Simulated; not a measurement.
Nudged elastic band run: CH4Cl2Si

Input file:

```yaml
crystal:
  periodic: [false, false, false]
  atoms:
    - { symbol: Si, position_ang: [0.07672, 0.017134, 0.219752] }
    - { symbol: H, position_ang: [-0.230871, -0.161214, 1.674011] }
    - { symbol: Cl, position_ang: [2.137343, 0.217334, 0.029975] }
    - { symbol: C, position_ang: [-0.764636, 1.498469, -0.544742] }
    - { symbol: H, position_ang: [-1.866304, 1.385237, -0.488953] }
    - { symbol: H, position_ang: [-0.473303, 2.425472, -0.010061] }
    - { symbol: H, position_ang: [-0.47334, 1.598116, -1.60907] }
    - { symbol: Cl, position_ang: [-0.528709, -1.707348, -0.771013] }
basis:
  gaussian: { orbitals: def2-SVP }
hamiltonian:
  xc: pbe
  dispersion: d4
neb:
  order_check: false
  images: 4
  f_tol: 0.03
  max_iterations: 60
  climbing: false
  final_atoms:
    - { symbol: Si, position_ang: [-0.65700875, -0.11186558, 0.43717626] }
    - { symbol: H, position_ang: [1.10585539, -0.11659827, 1.35255511] }
    - { symbol: Cl, position_ang: [2.25823692, 0.29345863, 0.72004075] }
    - { symbol: C, position_ang: [-0.91876893, 1.46595382, -0.58868301] }
    - { symbol: H, position_ang: [-1.99951755, 1.55259958, -0.83964086] }
    - { symbol: H, position_ang: [-0.61858286, 2.36555844, -0.01374076] }
    - { symbol: H, position_ang: [-0.3578307, 1.43213695, -1.54549952] }
    - { symbol: Cl, position_ang: [-0.93548352, -1.60804357, -1.02230898] }
  initial_path:
    images:
      - { positions_ang: [[0.07672, 0.017134, 0.219752], [-0.230871, -0.161214, 1.674011], [2.137343, 0.217334, 0.029975], [-0.764636, 1.498469, -0.544742], [-1.866304, 1.385237, -0.488953], [-0.473303, 2.425472, -0.010061], [-0.47334, 1.598116, -1.60907], [-0.528709, -1.707348, -0.771013]] }
      - { positions_ang: [[0.04614699, 0.01072123, 0.13322408], [0.12546872, -0.09331055, 1.61506009], [2.18795416, 0.13269997, 0.24038247], [-0.8111134, 1.50842127, -0.57792585], [-1.89287537, 1.33819794, -0.64253283], [-0.62983469, 2.37990962, 0.05544974], [-0.43164896, 1.71741807, -1.58117593], [-0.71719746, -1.72085754, -0.74258276]] }
      - { positions_ang: [[0.01557398, 0.00430846, 0.04669616], [0.48180844, -0.02540711, 1.55610917], [2.23856532, 0.04806594, 0.45078995], [-0.85759079, 1.51837354, -0.6111097], [-1.91944675, 1.29115888, -0.79611266], [-0.78636637, 2.33434723, 0.12096047], [-0.38995792, 1.83672015, -1.55328187], [-0.90568592, -1.73436709, -0.71415253]] }
      - { positions_ang: [[-0.13117177, -0.02149145, 0.09018101], [0.74915372, -0.01648396, 1.491818], [2.26274411, 0.06329087, 0.5888031], [-0.88841738, 1.5118705, -0.61989791], [-1.94608946, 1.32463139, -0.86625023], [-0.81542234, 2.32236452, 0.12022452], [-0.36685606, 1.80352434, -1.54056777], [-0.98704082, -1.7145062, -0.76441172]] }
      - { positions_ang: [[-0.39409026, -0.06667852, 0.26367863], [0.92750455, -0.06654112, 1.42218655], [2.26049052, 0.17837475, 0.65442193], [-0.90359315, 1.48891216, -0.60429046], [-1.9728035, 1.43861549, -0.85294555], [-0.7170026, 2.34396148, 0.05324188], [-0.36234338, 1.61783064, -1.54303364], [-0.96126217, -1.66127488, -0.89336035]] }
      - { positions_ang: [[-0.65700875, -0.11186558, 0.43717626], [1.10585539, -0.11659827, 1.35255511], [2.25823692, 0.29345863, 0.72004075], [-0.91876893, 1.46595382, -0.58868301], [-1.99951755, 1.55259958, -0.83964086], [-0.61858286, 2.36555844, -0.01374076], [-0.3578307, 1.43213695, -1.54549952], [-0.93548352, -1.60804357, -1.02230898]] }
```

Run as:

```bash
$ dft run input.yaml --threads 2 --pin off --max-ram 3072MiB --backend cpu --events-out ev --progress --plain --runs-dir out
```

Output, in part (warnings, iteration lines, the closing report on the highest movable image, with atoms numbered from 0):

```
NEB end point (image 0): max|allowed force component| = 8.509e-3 eV/Å (the criterion of neb.relax_end_points is 1.000e-2)
NEB end point (image 5): max|allowed force component| = 1.306e-2 eV/Å (the criterion of neb.relax_end_points is 1.000e-2)
NEB iter   1: max|band force component| = 3.425e0 eV/Å  barrier→ = 2.8513 eV  barrier← = 0.1868 eV  Δτ_max = 0.2000 Å  (161 SCF iters)
NEB iter   2: max|band force component| = 1.137e0 eV/Å  barrier→ = 2.6845 eV  barrier← = 0.0200 eV  Δτ_max = 0.2000 Å  (120 SCF iters)
NEB iter   3: max|band force component| = 6.344e-1 eV/Å  barrier→ = 2.6646 eV  barrier← = 0.0000 eV  Δτ_max = 0.1189 Å  (110 SCF iters)
NEB iter   4: max|band force component| = 2.655e-1 eV/Å  barrier→ = 2.6646 eV  barrier← = 0.0000 eV  Δτ_max = 0.0732 Å  (109 SCF iters)
NEB iter   5: max|band force component| = 1.290e-1 eV/Å  barrier→ = 2.6646 eV  barrier← = 0.0000 eV  Δτ_max = 0.0199 Å  (111 SCF iters)
NEB iter   6: max|band force component| = 3.933e-2 eV/Å  barrier→ = 2.6646 eV  barrier← = 0.0000 eV  Δτ_max = 0.0070 Å  (115 SCF iters)
NEB iter   7: max|band force component| = 2.484e-2 eV/Å  barrier→ = 2.6646 eV  barrier← = 0.0000 eV  Δτ_max = 0.0000 Å  (211 SCF iters)
Total energy: -33998.62458597 eV, -1249.4264084390 hartree
Atom 0 at    -0.657009    -0.111866     0.437176 Å, force     0.004508    -0.002134     0.005568 eV/Å
Atom 1 at     1.105855    -0.116598     1.352555 Å, force     0.002753     0.001267    -0.003296 eV/Å
Atom 2 at     2.258237     0.293459     0.720041 Å, force    -0.003099    -0.000952     0.002949 eV/Å
Atom 3 at    -0.918769     1.465954    -0.588683 Å, force    -0.004195     0.004439    -0.013064 eV/Å
Atom 4 at    -1.999518     1.552600    -0.839641 Å, force     0.007754     0.000398     0.002773 eV/Å
Atom 5 at    -0.618583     2.365558    -0.013741 Å, force    -0.002583    -0.002450    -0.002908 eV/Å
Atom 6 at    -0.357831     1.432137    -1.545500 Å, force    -0.002684     0.000554     0.010328 eV/Å
Atom 7 at    -0.935484    -1.608044    -1.022309 Å, force    -0.002454    -0.001123    -0.002349 eV/Å
Dipole moment:    -0.243820     0.285959     0.039974 e Å
```

The forces met the threshold. The highest image is an end point: on this band no image between the ends rises above it. The orbitals stay closed-shell, which can raise the energy where a bond breaks towards radicals; this wasn't checked here.

Final band (atoms are numbered from 1 in the order of the input):

```tsv
image	path coordinate (Å)	energy (kcal/mol)	Si1–H2 (Å)	Si1–Cl3 (Å)	H2–Cl3 (Å)
0	0.00	0.0	1.50	2.08	2.91
1	0.42	2.6	1.49	2.09	2.73
2	0.83	16.4	1.48	2.15	2.35
3	1.25	44.4	1.50	2.37	1.97
4	1.66	61.0	1.64	2.65	1.63
5	2.08	61.4	1.99	2.96	1.38
```

Time of the run: 47 s on 2 threads of Arm Neoverse V2, on a shared host, peak memory 0.13 GiB.
